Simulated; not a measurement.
Reactions of `CCC(=N)[SiH3]`.

Gas-phase electronic energies from the program, PBE0-D4/def2-TZVP geometries. CCSD(T)/CBS is the MP2 limit (def2-TZVPP, def2-QZVPP) plus CCSD(T) − MP2 in def2-TZVPP, frozen cores. This one scheme is used for every species. DFT in def2-TZVPP. def2 core potentials past Kr. For Sn outer-core shells are correlated without core-valence functions, which leaves a few kJ/mol of doubt a bond. One conformer a species, not always the lowest.

```csv
reaction,HF/CBS(def2) (kcal/mol),PBE0-D4 (kcal/mol),CCSD(T)/CBS(def2) (kcal/mol)
`CCC(=N)[SiH3]` + HCl → `N=C([SiH3])Cl` + `CC`,-0.4,-1.2,0.1
`CCC(=N)[SiH3]` + `O[SiH](Cl)Cl` → `CO[SiH](Cl)Cl` + `CC(=N)[SiH3]`,8.6,11.0,11.5
`CCC(=N)[SiH3]` + `C[NH][SnH]([F])[Cl]` → `CC[N](C)[SnH]([F])[Cl]` + `N=C[SiH3]`,10.7,9.8,8.4
`CCC(=N)[SiH3]` + `BC=C` → `BC(=C)CC` + `N=C[SiH3]`,3.1,3.6,3.2
`CCC(=N)[SiH3]` + `CC(C)Cl` → `CCC(C)Cl` + `CC(=N)[SiH3]`,-0.7,-1.3,-1.2
```

Largest T1 diagnostic: 0.013, for `N=C([SiH3])Cl`.

Wall times of runs on species here: PBE0-D4/def2-TZVP vibrational analysis (12 runs), 1.5 s to 4.3 min each. They ran on 2 to 4 threads of various AMD EPYC, Arm Neoverse and Intel Xeon processors (where recorded), plus one NVIDIA H100 GPU for one of the runs. Some shared hosts and GPUs; development build.
